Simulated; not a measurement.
Consider the formal exchange of groups at a Ge–C bond: `O=[C](S)[GeH3]` + `CCCF` → `F[CH2][GeH3]` + `CCC(=O)S`.

Computed with an electronic-structure code on PBE0-D4/def2-TZVP structures; ΔE is electronic, products minus reactants. CCSD(T)/CBS is the MP2 limit (def2-TZVPP, def2-QZVPP) plus CCSD(T) − MP2 in def2-TZVPP, frozen cores. DFT in def2-TZVPP. For Ge outer-core shells are correlated without core-valence functions, which leaves a few kJ/mol of doubt a bond. Scalar relativity is left out up to krypton. Each species was taken in one conformer, which may not be the lowest.

`O=[C](S)[GeH3]`:

Cartesian coordinates in Å:
```
O -0.445 1.520 1.442
C -0.380 0.934 0.400
S -1.090 1.649 -1.077
Ge 0.507 -0.864 0.292
H -0.745 0.648 -1.901
H -0.350 -1.840 1.106
H 0.602 -1.327 -1.171
H 1.901 -0.720 0.910
```

`CCCF`:

```xyz
11

C     1.282   -0.075    0.102
C    -0.046    0.541   -0.304
C    -1.231   -0.320    0.050
F    -1.313   -0.487    1.425
H     1.315   -0.251    1.178
H     2.116    0.579   -0.159
H     1.440   -1.035   -0.399
H    -0.172    1.521    0.167
H    -0.075    0.709   -1.387
H    -1.146   -1.317   -0.394
H    -2.170    0.136   -0.279
```

`F[CH2][GeH3]`:

```xyz
8

F     0.229   -1.161    1.570
C    -0.510   -0.747    0.472
Ge    0.432    0.702   -0.482
H    -1.487   -0.406    0.825
H    -0.661   -1.608   -0.185
H     1.798    0.197   -0.969
H    -0.425    1.123   -1.689
H     0.624    1.900    0.458
```

`CCC(=O)S`:

```xyz
11

C    -1.250    0.361    0.846
C     0.182   -0.065    0.598
C     0.526   -0.143   -0.869
O    -0.232    0.103   -1.762
S     2.222   -0.651   -1.153
H    -1.444    1.346    0.420
H    -1.951   -0.338    0.389
H    -1.452    0.403    1.918
H     0.392   -1.047    1.036
H     0.894    0.623    1.066
H     2.113   -0.593   -2.489
```

| level | ΔE (kJ/mol) |
| --- | --- |
| PBE-D4 | -2.0 |
| PBE0-D4 | -5.9 |
| ωB97X-V | -8.2 |
| r2SCAN | -4.7 |
| CCSD/def2-TZVPP | -6.3 |
| MP2/def2-QZVPP | -4.9 |
| HF/CBS(def2) | -8.9 |
| MP2/CBS(def2) | -4.7 |

Task: What does CCSD(T)/CBS give? (Best estimate.)

Result: Computed: -3.7 kJ/mol. The listed levels differ from it by 1.7, -2.2, -4.5, -1.0, -2.6, -1.2, -5.2, -1.0 kJ/mol.

Largest T1 diagnostic among the species: 0.016.

From PBE to PBE0 (25 % exact exchange), in def2-TZVPP and without D4, ΔE moves by −3.8 kJ/mol. In def2-TZVPP, CCSD(T) changes the Hartree–Fock value by +5.0 kJ/mol (the triples alone add +1.5 kJ/mol) and MP2 changes it by +4.0 kJ/mol.

CCSD(T)/CBS has its own doubt, a few kJ/mol and more with outer-core shells, so smaller differences from it don't rank the levels.

Wall times of runs on species here (8 to 11 atoms): PBE-D4/def2-TZVPP single point (4 runs), 1.6 to 2.3 s each; PBE0-D4/def2-TZVPP single point (4 runs), 1.7 to 2.6 s each; wB97X-V/def2-TZVPP single point (4 runs), 3.9 to 7.5 s each; PBE0-D4/def2-TZVP relaxation (4 runs), 10 to 40 s each; CCSD(T)/def2-TZVPP single point (4 runs), 36 s to 2.4 min each; PBE0-D4/def2-TZVP vibrational analysis (3 runs), 67 to 85 s each. They ran on 2 to 4 threads of various Arm Neoverse and Intel Xeon processors. The hosts were shared, and the program was a development build.
